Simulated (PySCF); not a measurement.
C2H3AlF3N, singlet, geometry from GFN2-xTB (such geometries of metal compounds can be far from the true shape). Base run: PBE/6-31G run with PySCF.

The PySCF input:
```python
from pyscf import gto, scf, dft, solvent

mol = gto.M(
    atom='''
Al    0.354167    0.997786   -0.203028
F     1.939420    0.664207   -0.505003
F    -0.009493    1.710548    1.237532
F    -0.602389    1.365283   -1.493545
C    -1.130942   -3.186172    0.648316
C    -0.665005   -1.873500    0.381216
N    -0.289351   -0.815182    0.165872
H    -1.788720   -3.168315    1.517729
H    -0.281304   -3.839541    0.848548
H    -1.680856   -3.559393   -0.216074
''',
    basis='6-31g',
    charge=0,
    spin=0,
    verbose=3,
)

mf = dft.RKS(mol)
mf.xc = 'pbe'
mf.kernel()
```

Each row names what was changed in the base input (with any setting that the change needs).

```
change                                                       ΔE vs base (kJ/mol)  dipole (D)  HOMO-LUMO gap (eV)
-----------------------------------------------------------  -------------------  ----------  ------------------
base                                                                        0.00        9.62                5.20
model = IEF-PCM; solvent = acetonitrile; vdw_scale = 1.1                   -98.3       11.09                6.98
model = SS(V)PE; solvent = acetonitrile                                      ___         ___                 ___
model = COSMO; solvent = acetonitrile                                      -77.4       10.97                6.74
model = IEF-PCM; solvent = dimethylsulfoxide                               -78.9       11.00                6.77
model = IEF-PCM; solvent = acetonitrile; vdw_scale = 1.4                     ___         ___                 ___
model = IEF-PCM; solvent = acetonitrile; r_probe = 0.5                     -44.4       10.61                6.23
model = IEF-PCM; solvent = acetonitrile; lebedev_order = 11                -77.4       10.97                6.74
model = IEF-PCM; solvent = acetonitrile; vdw_scale = 1.0                  -130.4       11.16                7.23
model = IEF-PCM; solvent = acetonitrile                                    -78.2       10.99                6.76
model = IEF-PCM; solvent = methanol                                          ___       10.99                6.76
model = IEF-PCM; solvent = toluene                                         -41.4       10.37                6.04
```

Q: Fill in the missing entries.

A: 
- model = SS(V)PE; solvent = acetonitrile, ΔE vs base (kJ/mol): -76.8
- model = SS(V)PE; solvent = acetonitrile, dipole (D): 10.96
- model = SS(V)PE; solvent = acetonitrile, HOMO-LUMO gap (eV): 6.72
- model = IEF-PCM; solvent = acetonitrile; vdw_scale = 1.4, ΔE vs base (kJ/mol): -54.5
- model = IEF-PCM; solvent = acetonitrile; vdw_scale = 1.4, dipole (D): 10.77
- model = IEF-PCM; solvent = acetonitrile; vdw_scale = 1.4, HOMO-LUMO gap (eV): 6.41
- model = IEF-PCM; solvent = methanol, ΔE vs base (kJ/mol): -77.9

The base is the gas phase, so ΔE is the electrostatic part of solvation at a fixed geometry, without cavity and dispersion terms.
